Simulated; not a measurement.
The numbers below are computed, except where a source is named.
Task: Hs III, 106 electrons, occupied as [Rn] 5f14 6d5 7s1. Level of theory: scalar-relativistic Kohn-Sham, BLYP, spin-polarised, spherical densities, point nucleus; open shells are filled with parallel spins first (spin-orbit coupling, left out, can overturn this in heavy ions) (a radial shooting solver on a logarithmic mesh with Libxc functionals). Some entries of the table are withheld. Estimate them.

orbital  occ.  eigenvalue (eV)  r(max) (bohr)  <r^2> (bohr^2)
1s up       1        -175193.9       0.005744       0.0001580
1s down     1        -175193.9       0.005744       0.0001580
2s up       1        -35051.98        0.03662        0.002312
2s down     1        -35051.82        0.03662        0.002312
2p up       3        -26844.32        0.03347        0.002341
2p down     3        -26844.18        0.03347        0.002341
3s up       1        -9301.334         0.1055         0.01500
3s down     1        -9301.274         0.1055         0.01500
3p up       3        -7103.431         0.1133         0.01764
3p down     3        -7103.370         0.1133         0.01764
3d up       5        -5697.161        0.09360         0.01498
3d down     5        -5697.054        0.09360         0.01498
4s up       1        -2609.145         0.2340         0.06729
4s down     1        -2609.012         0.2340         0.06729
4p up       3        -1898.634         0.2598         0.08399
4p down     3        -1898.514         0.2598         0.08399
4d up       5        -1363.015         0.2624         0.09058
4d down     5        -1362.872         0.2624         0.09057
4f up       7        -850.3783         0.2219         0.08290
4f down     7        -850.2422         0.2219         0.08289
5s up       1        -661.3625         0.4692          0.2639
5s down     1        -661.0509         0.4691          0.2639
5p up       3        -428.1986         0.5347          0.3520
5p down     3        -427.9202         0.5347          0.3520
5d up       5        -237.0250         0.5903          0.4600
5d down     5        -236.7413         0.5904          0.4594
6s up       1        -125.0351         0.9505           1.168
6s down     1        -123.8063         0.9479           1.153
6p up       3         -66.8461          1.163           1.874
6p down     3         -64.5503          1.155           1.841
5f up       7         -61.9538         0.6699          0.7602
5f down     7         -61.3322         0.6694          0.7471
7s up       1         -24.8128          2.212           6.726
6d up       5         -23.9422            (1)           4.066
7s down     0         -22.2381          2.246           7.168
6d down     0         -20.9284            (2)           4.229
7p up       0         -14.3839          2.964           12.35

Result: 
(1) 6d up r(max) (bohr): 1.568
(2) 6d down r(max) (bohr): 1.554

Cost: the run behind this took 0.53 s of wall time on one thread (processor not recorded).
